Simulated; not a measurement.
`[CH3][AlH][CH2][TeH]` + CH₃NH₂ → `CNC[TeH]` + `[CH3][AlH2]`  (substitution at a C–Al bond)

Computed with an electronic-structure code on PBE0-D4/def2-TZVP structures; ΔE is electronic, products minus reactants. CCSD(T)/CBS is the MP2 limit (def2-TZVPP, def2-QZVPP) plus CCSD(T) − MP2 in def2-TZVPP, frozen cores. This one scheme is used for every species. Functionals use def2-TZVPP. B3LYP here is the variant with VWN-RPA as its local correlation; programs differ in this. def2 core potentials past Kr. For Te outer-core shells are correlated without core-valence functions, which leaves a few kJ/mol of doubt a bond. Each species was taken in one conformer, which may not be the lowest. Close contacts that the SMILES don't draw, and that count in the energies: Te···Al 2.86 Å in `[CH3][AlH][CH2][TeH]`.

| level | ΔE (kJ/mol) | difference from CCSD(T)/CBS |
| --- | --- | --- |
| PBE-D4 | 98.3 | -3.1 |
| r2SCAN-D4 | 102.7 | 1.3 |
| PBE0-D4 | 98.3 | -3.1 |
| B3LYP-D4 | 90.4 | -11.0 |
| ωB97X-V | 88.4 | -13.0 |
| ωB97M-V | 95.3 | -6.1 |
| B2PLYP | 92.2 | -9.2 |
| PBE | 96.8 | -4.6 |
| r2SCAN | 102.4 | 1.0 |
| PBE0 | 96.8 | -4.6 |
| B3LYP | 87.9 | -13.5 |
| HF/def2-TZVPP | 76.7 | -24.7 |
| MP2/def2-TZVPP | 100.0 | -1.4 |
| SCS-MP2/def2-TZVPP | 92.8 | -8.6 |
| CCSD/def2-TZVPP | 92.7 | -8.7 |
| CCSD(T)/def2-TZVPP | 96.1 | -5.3 |
| HF/def2-QZVPP | 76.7 | -24.7 |
| MP2/def2-QZVPP | 103.0 | 1.6 |
| SCS-MP2/def2-QZVPP | 95.7 | -5.7 |
| HF/CBS(def2) | 76.7 | -24.7 |
| MP2/CBS(def2) | 105.4 | 4.0 |
| CCSD/CBS(def2) | 98.1 | -3.3 |
| CCSD(T)/CBS | 101.4 | 0 |

Largest T1 diagnostic among the species: 0.011.

In def2-TZVPP, CCSD(T) changes the Hartree–Fock value by +19.3 kJ/mol (the triples alone add +3.4 kJ/mol) and MP2 changes it by +23.2 kJ/mol.

CCSD(T)/CBS has its own doubt, a few kJ/mol and more with outer-core shells, so smaller differences from it don't rank the levels.

Wall times of runs on species here (7 to 11 atoms): PBE-D4/def2-TZVPP single point (4 runs), 1.1 to 2.9 s each on 2 to 4 threads; B3LYP-D4/def2-TZVPP single point (4 runs), 1.5 to 6 s each on 2 to 4 threads; B97M-V/def2-TZVPP single point (3 runs), 3.6 to 9 s each on 2 to 4 threads; PBE0-D4/def2-TZVP relaxation (4 runs), 4.3 to 39 s each on 2 to 4 threads; PBE0-D4/def2-TZVP vibrational analysis (3 runs), 25 s to 2.3 min each on 2 to 4 threads; CCSD(T)/def2-QZVPP single point, 6.2 min on 2 threads. The processor was Arm Neoverse V1 (where recorded). Some hosts were shared, and the program was a development build.
